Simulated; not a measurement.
Input (B2GP-PLYP/def2-TZVPD):

Input:
```yaml
crystal:
  periodic: [false, false, false]
  atoms:
    - {symbol: Cu, position_ang: [-0.00000000, -0.00000000, -0.05354870]}
    - {symbol: H, position_ang: [0.00000000, 0.00000000, 1.55291225]}
basis:
  gaussian:
    orbitals: def2-TZVPD
hamiltonian:
  xc: {name: B2GP-PLYP}
total_charge: -1
magnetization: {spin_polarized: true, initial_magnetization: 1}
correlation: {electrons: outside_noble_gas}
```

Output:

```
Functional definition: B2GP-PLYP
integrals: 0.02 GiB planned
554 factors; integrals over basis functions are off by at most 7.3e-4 eV
mean field: 0.20 GiB planned
mean field evaluation 1: about -44471.7718 eV, gradient 2.5e2 eV
mean field evaluation 2: about -44472.5205 eV, gradient 2.5e2 eV
mean field evaluation 4: about -44609.3392 eV, gradient 1.2e2 eV
mean field evaluation 8: about -44638.9857 eV, gradient 6.7e-1 eV
mean field evaluation 16: about -44639.6201 eV, gradient 3.4e-3 eV
mean field evaluation 32: about -44635.9591 eV, gradient 9.8e0 eV
mean field evaluation 64: about -44639.5519 eV, gradient 1.6e0 eV
mean field evaluation 96: about -44618.6369 eV, gradient 5.7e1 eV
mean field evaluation 128: about -44635.8480 eV, gradient 5.6e0 eV
mean field -44639.62012606 eV, -1640.4757818115 hartree, gradient 7.3e-6 eV, S^2 0.755535; 3 other end points of the search recorded, 0 dependent functions left out
9 core orbitals not correlated
reference -44639.62020184 eV, -1640.4757845965 hartree; 7, 6 occupied and 41, 42 virtual orbitals, 554 factors
second order -14.46659269 eV of doubles, -0.00000000 eV of singles
Total energy: -44644.82817521 eV, -1640.6671740876 hartree
```

The spin state was set by rule; other spins were not relaxed.
